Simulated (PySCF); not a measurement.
Spin-rotation constants: Al(THT)H3, C4H11AlS

Cartesian coordinates in Å; atom numbers follow the order of the lines, from 1:
```xyz
17

Al    0.7671    1.2496   -2.0135
S     0.6700    1.2207    0.4234
C     1.2200   -0.5120    0.5538
C     0.0580   -1.2379    1.2074
C    -1.1971   -0.7374    0.5003
C    -1.1068    0.7828    0.4298
H     2.1332   -0.5334    1.1438
H     1.4228   -0.8863   -0.4561
H     0.1689   -2.3180    1.1107
H     0.0165   -0.9813    2.2676
H    -1.2260   -1.1469   -0.5105
H    -2.1028   -1.0419    1.0250
H    -1.5622    1.1846   -0.4798
H    -1.5462    1.2670    1.3007
H     2.3318    1.1406   -2.0573
H     0.0019    2.6132   -2.1316
H    -0.0489   -0.0634   -2.3138
```

Theory: GIAO PBE/def2-SVP magnetisability, rotational g tensor and spin-rotation constants, non-relativistic, gas phase (PySCF 2.14.0). Geometry: GFN2-xTB.

Question: Give the nuclear spin-rotation constants along the inertial axes (H = +C I·J) beside the isotropic shieldings.

Answer: Rotational constants 3.6090, 1.6474, 1.5570 GHz. A star marks the isotopologue with that one atom substituted, in its own axes.
| atom | isotope | Caa (kHz) | Cbb (kHz) | Ccc (kHz) | mean (kHz) | σ (ppm) |
| --- | --- | --- | --- | --- | --- | --- |
| Al1 | 27Al | 1.935 | 0.975 | 0.904 | 1.271 | 431.3 |
| H7 | 1H | -0.388 | 0.046 | -0.154 | -0.166 | 28.7 |
| H8 | 1H | -0.226 | -0.175 | -0.014 | -0.139 | 28.8 |
| H9 | 1H | -0.290 | -0.168 | -0.010 | -0.156 | 29.4 |
| H10 | 1H | -0.213 | -0.188 | -0.038 | -0.147 | 30.0 |
| H11 | 1H | -0.297 | -0.162 | -0.002 | -0.153 | 29.3 |
| H12 | 1H | -0.076 | -0.095 | -0.176 | -0.116 | 29.7 |
| H13 | 1H | -0.137 | -0.056 | -0.165 | -0.119 | 28.7 |
| H14 | 1H | -0.271 | -0.166 | -0.005 | -0.147 | 28.8 |
| H15 | 1H | -0.221 | 0.030 | -0.118 | -0.103 | 27.3 |
| H16 | 1H | -0.190 | -0.046 | -0.055 | -0.097 | 27.1 |
| H17 | 1H | -0.185 | -0.104 | -0.018 | -0.102 | 27.6 |
| S2 | 33S* | 0.882 | 0.236 | 0.415 | 0.511 | 582.1 |
| C3 | 13C* | 0.583 | 0.303 | 0.273 | 0.386 | 146.1 |
| C4 | 13C* | 0.523 | 0.237 | 0.281 | 0.347 | 157.3 |

For the geometry as given, no vibrational averaging.

Run time: the PySCF run behind this (17 atoms in its input) took 23 s (wall time) on one thread of Arm Neoverse V2, with a peak memory of 0.46 GiB. The host was shared with other jobs, which can slow a run.
